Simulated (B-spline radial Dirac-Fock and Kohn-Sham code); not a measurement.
# Db⁵⁺ 5f7/2: cross section and angular parameters

System: the Db⁵⁺ ion in the configuration [Rn] 5f14 (predicted ground configuration); threshold 85.70 eV (orbital energy of the model). The computed values come from a B-spline atomic structure program: Dirac-Hartree-Slater photoionisation with a Latter tail; cross sections with all multipoles, angular parameters from the dipole term and its interference with E2.

For linearly polarised light dσ/dΩ = σ/(4π) [1 + β P₂(cos θ) + (δ + γ cos²θ) sin θ cos φ], with θ from the polarisation vector and φ the angle between the beam and the projection of the electron momentum on the plane normal to the polarisation.

```tsv
hν (eV)	σ (kb)	β	γ	δ
126	13800	0.349	-0.013	0.001
150	8260	0.483	-0.024	-0.002
181	3180	0.773	-0.061	-0.006
200	1590	1.014	-0.112	-0.008
225	?	?	?	?
231	444	1.525	-0.315	0.004
263	109	1.700	-0.896	0.112
339	133	-0.854	-0.137	0.133
350	154	-0.740	-0.068	0.111
394	227	-0.354	0.051	0.060
448	283	-0.048	0.081	0.031
953	192	0.817	-0.031	0.004
1330	105	0.994	-0.034	0.020
2100	36.1	1.116	0.098	0.054
2160	33.6	1.119	0.111	0.056
4000	5.74	1.104	0.556	0.123
4020	5.66	1.104	0.560	0.123
5000	2.81	1.067	0.772	0.157
5100	2.64	1.063	0.792	0.160
5414.7	2.16	1.050	0.854	0.171
6350	1.26	1.013	1.027	0.202
7890	0.584	0.956	1.269	0.253
8320	0.481	0.941	1.328	0.267
9251.7	0.326	0.910	1.447	0.297
12000	0.122	0.829	1.734	0.385
15000	0.0505	0.758	1.968	0.476
```

Task: Give the values at 225 eV.

Result: σ = 576 kb, β = 1.417, γ = -0.257, δ = -0.002.
